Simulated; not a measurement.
Total energies of Ti(C5H4Me)H3 (C₆H₁₀Ti) from the program at LC-ωPBE/def2-TZVP, gas phase (1 Eh = 27.2114 eV = 2625.5 kJ/mol). The reference geometry is relaxed at PBE-D4/def2-SVP.

```csv
state,geometry,energy (Eh)
charge 0 singlet,reference,-1083.80208
charge 1 doublet,reference,-1083.46131
free Ti atom (triplet),–,-849.15239
free C atom (triplet),–,-37.82224
free H atom (doublet),–,-0.50601
```

LC-ωPBE has ω = 0.4 bohr⁻¹.

Task: Work out the vertical ionisation energy to the doublet.

Result: E(charge 1 doublet) − E(charge 0 singlet) = -1083.46131 − (-1083.80208) = 0.34077 Eh = 9.27 eV. For comparison, −ε of the highest occupied level is 9.97 eV at this level, 0.70 eV more.

Task: What is the binding energy per atom against free atoms?

Result: Atoms: 1 × (-849.15239) + 6 × (-37.82224) + 10 × (-0.50601) = -1081.14593 Eh. Binding: -1081.14593 − (-1083.80208) = 2.65615 Eh = 72.28 eV, or 4.25 eV for each of 17 atoms (no zero-point energy, no counterpoise term).

Time and hardware: of two timed runs behind this (LC-wPBE/def2-TZVP single point; inputs of 17 atoms), the shorter took 13 s of wall time and the longer 53 s, on 4 threads of Arm Neoverse N1. The hosts were shared, so the times are rough. The program was a development build.
